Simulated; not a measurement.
An input meant for [Cu(NH2)2]- (CuN2H4⁻) (charge -1, singlet).

```yaml
crystal:
  periodic: [false, false, false]
  atoms:
    - {symbol: Cu, position_ang: [-0.081447, -0.093208, 0.000394]}
    - {symbol: N, position_ang: [-0.300573, -0.010126, 1.844906]}
    - {symbol: H, position_ang: [0.093352, 0.853350, 2.223941]}
    - {symbol: H, position_ang: [0.225451, -0.749895, 2.315284]}
    - {symbol: N, position_ang: [0.022419, -0.308099, -1.843579]}
    - {symbol: H, position_ang: [0.823843, 0.195950, -2.228402]}
    - {symbol: H, position_ang: [-0.783046, 0.112039, -2.312544]}
basis:
  gaussian: {orbitals: "6-31G*"}
magnetization: {spin_polarized: true, initial_magnetization: 2}
hamiltonian: {xc: {name: r2SCAN50}, dispersion: d3bj}
scf: {omitted_lower_state_checks: [starts]}
output: {forces: true}
```

```sh
$ dft run in.yaml --threads 4 --pin off --events-out ev --progress --plain --max-ram 3916MiB
```

Output, abridged:

```
Error: a molecule whose nuclei and cores have a total charge of 47 cannot have a net charge of 0 together with 2 unpaired electrons
```

In this input the number of unpaired electrons doesn't fit the electron count. The input was rejected before any iteration.

The run behind this (7 atoms in its input) lasted 0.05 s of wall time on 4 threads of Intel Xeon Platinum 8488C. The host was shared, and the program was a development build.
